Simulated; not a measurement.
A set of 12 reactions (redistribution), with CCSD(T)/CBS values in kJ/mol:

```
                                                                                             reaction      ΔE
                                             `C[SiH](S)[GaH2]` + `CNBF` → `C[SiH2][GaH2]` + `CNB(F)S`    12.5
`[CH3][Al]([CH3])[InH2]` + `[SiH3][SiH2]C[SeH]` → `[CH3][Al]([CH3])[SeH]` + `[SiH3][SiH2][CH2][InH2]`  -142.4
                        `C[SiH2][Se][SiH3]` + `C=C([SiH3])BN` → `NB[Se][SiH3]` + `C=C([SiH3])[SiH2]C`    23.5
        `F[SiH](F)[SiH](Cl)Cl` + `CN([SiH2]O)[SiH2]F` → `CN([SiH2]O)[SiH](F)F` + `F[SiH2][SiH](Cl)Cl`   -13.7
                          `C[SiH2][GaH][NH2]` + `[SiH3]/C=C/Br` → `C[SiH2][GaH][Br]` + `N/C=C/[SiH3]`  -103.6
                   `[SiH3][N]([SiH3])[ZnH]` + `OBN[SiH2]O` → `O[SiH2][NH][ZnH]` + `OBN([SiH3])[SiH3]`    -0.4
        `F[SiH](F)[SiH](Cl)Cl` + `O[SiH](F)S[SiH2]Cl` → `O[SiH](F)[SiH](Cl)Cl` + `F[SiH](F)S[SiH2]Cl`    -0.4
        `FC(F)(F)C[O][Hf]([Cl])([Cl])[Cl]` + `BN=C=O` → `O=C=[N][Hf]([Cl])([Cl])[Cl]` + `BOCC(F)(F)F`   -20.5
                       `F[SiH](F)[SiH](Cl)Cl` + `CC(C)[SiH3]` → `F[SiH](F)[SiH2]Cl` + `CC(C)[SiH2]Cl`    -8.0
                                  `[SiH3][N]([SiH3])[ZnH]` + `BC` → `[CH3][ZnH]` + `BN([SiH3])[SiH3]`   -54.9
            `[NH2][Nb]([NH2])([NH2])=[S]` + `OC[SiH2]Cl` → `[NH2][Nb]([NH2])(=[S])[Cl]` + `N[SiH2]CO`   -43.5
                                  `C[SiH2]C(F)(F)Cl` + `BCN[SiH3]` → `BCN[SiH2]C` + `FC(F)([SiH3])Cl`     3.2
```

Program: an electronic-structure code. Geometries: PBE0-D4/def2-TZVP. ΔE: electronic, gas phase. CCSD(T)/CBS adds triple-zeta CCSD(T) − MP2 to the extrapolated MP2 energy (def2 sets, frozen cores). This one scheme is used for every species. Double bonds are as drawn, so ΔE can hold a change between cis and trans. Functionals use def2-TZVPP. B3LYP here is the variant with VWN-RPA as its local correlation; programs differ in this. def2 core potentials past Kr. For Br, Ga, Hf, In, Nb, Se outer-core shells are correlated without core-valence functions, which leaves a few kJ/mol of doubt a bond. Scalar relativity is left out up to krypton. One conformer a species, not always the lowest. Close contacts that the SMILES don't draw, and that count in the energies: Ga···S 2.78 Å in `C[SiH](S)[GaH2]`.

Question: Give the mean, mean absolute and largest difference (level minus CCSD(T)/CBS, kJ/mol) for: PBE-D4, r2SCAN-D4, B3LYP-D4, ωB97X-V, r2SCAN, B3LYP, HF/def2-TZVPP, SCS-MP2/def2-TZVPP, CCSD/def2-TZVPP, HF/def2-QZVPP, SCS-MP2/def2-QZVPP, HF/CBS(def2), MP2/CBS(def2), CCSD/CBS(def2). (Best estimate.)

Answer: The calculation gave: 
| level | mean | mean absolute | largest |
| --- | --- | --- | --- |
| PBE-D4 | 1.7 | 5.4 | 18.0 |
| r2SCAN-D4 | -0.4 | 2.7 | -16.4 |
| B3LYP-D4 | 0.7 | 4.5 | 15.3 |
| ωB97X-V | -0.4 | 3.8 | -13.8 |
| r2SCAN | -0.4 | 2.7 | -16.2 |
| B3LYP | 0.5 | 5.3 | 18.7 |
| HF/def2-TZVPP | -2.2 | 9.0 | -34.3 |
| SCS-MP2/def2-TZVPP | -0.4 | 2.3 | -8.3 |
| CCSD/def2-TZVPP | -0.5 | 2.3 | -9.3 |
| HF/def2-QZVPP | -1.9 | 9.1 | -32.8 |
| SCS-MP2/def2-QZVPP | -0.1 | 1.8 | -7.5 |
| HF/CBS(def2) | -1.9 | 9.1 | -32.6 |
| MP2/CBS(def2) | -0.8 | 2.3 | -10.3 |
| CCSD/CBS(def2) | -0.1 | 1.6 | -4.5 |

The largest T1 diagnostic in the set is 0.023, for `[NH2][Nb]([NH2])([NH2])=[S]` (customary mark 0.02).

CCSD(T)/CBS is a level of theory with its own doubt, and the functionals carry their triple-zeta basis error, so these figures describe this set and don't rank the functionals.

Wall-clock times of runs on species here (6 to 15 atoms): PBE-D4/def2-TZVPP single point (45 runs), 0.9 to 5.5 s each on 2 to 4 threads, plus one NVIDIA H100 GPU for 4 of the runs; B3LYP-D4/def2-TZVPP single point (45 runs), 1.4 to 8.5 s each on 2 to 4 threads, plus one NVIDIA H100 GPU for 4 of the runs; CCSD(T)/def2-QZVPP single point (2 runs), 6.5 to 10 s each on one NVIDIA H100 GPU, with 2 threads; wB97X-V/def2-TZVPP single point (45 runs), 2.5 to 14 s each on 2 to 4 threads, plus one NVIDIA H100 GPU for 4 of the runs; PBE0-D4/def2-TZVP relaxation (45 runs), 3.7 s to 2.9 min each on 2 to 4 threads, plus one NVIDIA H100 GPU for 4 of the runs; PBE0-D4/def2-TZVP vibrational analysis (35 runs), 20 s to 4.4 min each on 2 to 4 threads, plus one NVIDIA H100 GPU for 2 of the runs. They ran on various AMD EPYC, Arm Neoverse and Intel Xeon processors (where recorded). Some hosts and some GPUs were shared, and the program was a development build.
